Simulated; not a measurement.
Dispersion coefficients C6 (hartree bohr^6) between ground-configuration atoms and ions, from the Casimir-Polder integral (3/pi) of alpha_A(iw) alpha_B(iw). Method: scalar-relativistic Kohn-Sham, LDA (Slater exchange, Perdew-Wang correlation), spin-polarised, spherical densities, finite nucleus; open shells are filled with parallel spins first (spin-orbit coupling, left out, can overturn this in heavy ions); Fermi nuclear charge, rms radius of each element as measured or else 0.836 A^(1/3) + 0.57 fm; computed with a radial shooting solver on a logarithmic mesh with Libxc functionals. Response by self-consistent Sternheimer equations with the Hartree and adiabatic LDA kernel, the relativistic mass of each level held fixed and spin-orbit coupling left out. For heavy and open-shell atoms this level of theory can miss by tens of per cent.

C6      Tb+   Co3+   Ru3+   Rh3+     Se
Tb+   544.5
Co3+  34.37  4.546
Ru3+  86.99  10.23  23.81
Rh3+  82.98  9.955  23.06  22.35
Se    333.3  26.19  65.69  62.84  230.1

Static polarisabilities (bohr^3): Tb+ ([Xe] 4f9 6s1) 65.80, Co3+ ([Ar] 3d6) 1.879, Ru3+ ([Kr] 4d5) 5.166, Rh3+ ([Kr] 4d6) 4.848, Se ([Ar] 3d10 4s2 4p4) 27.59. The combination rule 2 Ca Cb / ((alpha_b/alpha_a) Ca + (alpha_a/alpha_b) Cb) gives 61.36 for Se-Rh3+, against 62.84 from the integral.

Timing: 5 timed runs behind this took 0.72 to 1.9 s of wall time each (median 1.1 s), on one thread (processor not recorded).
